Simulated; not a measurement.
**Ligand exchange: C2H8Si + Sn(SiH3)4 → C2H10Si2 + SnH(SiH3)3**

Gas-phase species: C2H8Si `CC[SiH3]`, singlet; Sn(SiH3)4, singlet; C2H10Si2 `[SiH3]CC[SiH3]`, singlet; SnH(SiH3)3, singlet. The partners trade H for SiH3: C–H and Sn–SiH3 bonds give way to C–SiH3 and Sn–H.

Shapes, held fixed at every level: PBE0-D4/def2-TZVP. Flexible molecules stand in one conformer, not always the lowest. Programs: an electronic-structure code. Electronic energies: no zero-point or thermal term.

| level | kind | ΔE (kJ/mol) | less CCSD(T)/def2-TZVPP |
| --- | --- | --- | --- |
| HF/def2-TZVPP | Hartree–Fock | +40.2 | -6.1 |
| PBE-D4/def2-TZVPP | GGA | +54.3 | +8.0 |
| r2SCAN-D4/def2-TZVPP | meta-GGA | +49.9 | +3.6 |
| B3LYP-D4/def2-TZVPP | global hybrid | +49.5 | +3.2 |
| wB97M-V/def2-TZVPP | range-separated hybrid | +43.9 | -2.4 |
| wB97X-V/def2-TZVPP | range-separated hybrid | +44.6 | -1.7 |
| CCSD/def2-TZVPP | coupled cluster or CI | +45.0 | -1.3 |
| CCSD(T)/def2-TZVPP | coupled cluster or CI | +46.3 | 0.0 |

The highest level, CCSD(T)/def2-TZVPP, gives ΔE = +46.3 kJ/mol; the levels span +40.2 to +54.3. The column of differences is taken from that level and isn't an error. No measured value is set beside it here. For atoms past krypton def2 sets carry core potentials with scalar relativity. Outer-core shells of Sn are correlated, in sets that cover them unevenly.

Timing: 26 timed runs behind this (inputs of 11 to 17 atoms) took 2.5 s to 16 min of wall time each (median 7 s), on 2 to 4 threads of various AMD EPYC and Arm Neoverse processors (where recorded), plus one NVIDIA H100 GPU for 6 of the runs. Some hosts and some GPUs were shared, so the times are rough. The program was a development build.
